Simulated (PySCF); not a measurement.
[Ag(NCH)5]2+ holds Ag(II), d9, at total charge +2. The structure is a model geometry with rigid ligands and bond lengths from ionic radii, not a minimum; coordination square pyramidal, point group C4v, metal–donor distances 2.30 Å.

```
16

Ag    0.000    0.000    0.000
N     0.000    0.000    2.300
C     0.000    0.000    3.450
H     0.000    0.000    4.530
N     2.265    0.000   -0.399
C     3.398    0.000   -0.599
H     4.461    0.000   -0.787
N    -2.265    0.000   -0.399
C    -3.398    0.000   -0.599
H    -4.461    0.000   -0.787
N     0.000    2.265   -0.399
C     0.000    3.398   -0.599
H     0.000    4.461   -0.787
N     0.000   -2.265   -0.399
C     0.000   -3.398   -0.599
H     0.000   -4.461   -0.787
```

Method (PySCF 2.14, density fitting): CASSCF(9,5) with orbitals averaged over all microstates of the shell, strongly contracted NEVPT2 on the averaged canonical orbitals; basis x2c-TZVPall on the metal, x2c-SVPall elsewhere; spin-free X2C; gas phase; spin-orbit coupling by state interaction with the mean-field operator over all roots.

Task: What is the ground state?

Result: 2B1 (S = 1/2, orbital degeneracy 1), orbital occupations from the lowest 2.0 2.0 2.0 2.0 1.0, by NEVPT2.

Task: Where do the spin-allowed transitions within the shell lie?

Result: By NEVPT2: 2A1 at 7302 cm⁻¹ (1369 nm); 2B2 at 13479 cm⁻¹ (742 nm); 2E at 13486 cm⁻¹ (742 nm). The strongest, at 13486 cm⁻¹, has f = 1.6e-04.

Task: Give the fitted ligand-field and repulsion parameters.

Result: At NEVPT2 level: orbital energies 0, 0, 7, 6184, 13486 cm⁻¹; ζ = 1710 cm⁻¹ (free ion 1770).

Task: What magnetic behaviour follows?

Result: The ground doublet has g = 2.164, 2.164, 2.780. μeff is 2.10 μB at 300 K and 2.07 μB at 10 K; the spin-only value is 1.73 μB.

The geometry is a model, and the complex may not exist in this form. NEVPT2 lifts 2B2 from 10334 to 13479 cm⁻¹; on the d shell alone such lifts tend to overshoot.

The job took 30 s on one thread of Arm Neoverse V2 (shared host), with 228 basis functions and a peak of 0.63 GiB, launched as `OMP_NUM_THREADS=1 python lf_run.py task.json out`.
